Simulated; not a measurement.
One start relaxed at several levels (unnamed code in def2-TZVP; correlated levels with the program's default frozen cores; the program runs unrestricted): [GeH2]+, multiplicity 4.

```xyz
3

Ge     0.0050     0.0094     0.7908
H     -0.0449    -1.1265    -0.3894
H      0.0400     1.1170    -0.4014
```
Charge +1, spin multiplicity 4.

CCSD(T) started from a stationary point reached with PBE0/def2-TZVP. Bonds are judged by distance (1.2 times the sum of covalent radii, 1.32 for bridging hydrogen, 1.5 where pieces are held stiffly; atoms across a flat four-ring of two O, N, S or halogen bridges, and doubly bridged s-block atoms, are not joined).

The multiplicity alone is fixed; the levels may sit in different spatial states.

| level | first stationary point | lowering from it (kcal/mol) | final structure | point group | Ge–H bonds (Å) | lowest mode (cm⁻¹) | rough cost (core-s, shared machine) |
|---|---|---|---|---|---|---|---|
| PBE | minimum | 0.0 | same bonds, bent, 78° | C2v | 1.759 to 1.761 | 627 | 10 |
| r2SCAN | minimum | 0.0 | same bonds, bent, 77° | C2v | 1.722 | 671 | 20 |
| B3LYP (VWN5) | minimum | 0.0 | same bonds, bent, 79° | C2v | 1.760 | 644 | 20 |
| PBE0 | minimum | 0.0 | same bonds, bent, 77° | C2v | 1.733 | 666 | 10 |
| CCSD(T) | minimum | 0.0 | same bonds, bent, 77° | C2v | … | … | 100 (from a pre-relaxed start) |

Problem. Estimate the withheld CCSD(T) entries.

Solution. 
- CCSD(T), Ge–H bonds (Å): 1.708
- CCSD(T), lowest mode (cm⁻¹): 687

PBE: At this level the state lies 78.3 kcal/mol above the end found at multiplicity 2.
PBE, r2SCAN, B3LYP (VWN5), PBE0: At the end point <S²> = 3.76.
r2SCAN: At this level the state lies 75.8 kcal/mol above the end found at multiplicity 2.
B3LYP (VWN5): At this level the state lies 82.0 kcal/mol above the end found at multiplicity 2.
PBE0: At this level the state lies 79.0 kcal/mol above the end found at multiplicity 2.
CCSD(T): At this level the state lies 79.9 kcal/mol above the end found at multiplicity 2.
CCSD(T): At the end point <S²> of the reference = 3.78.
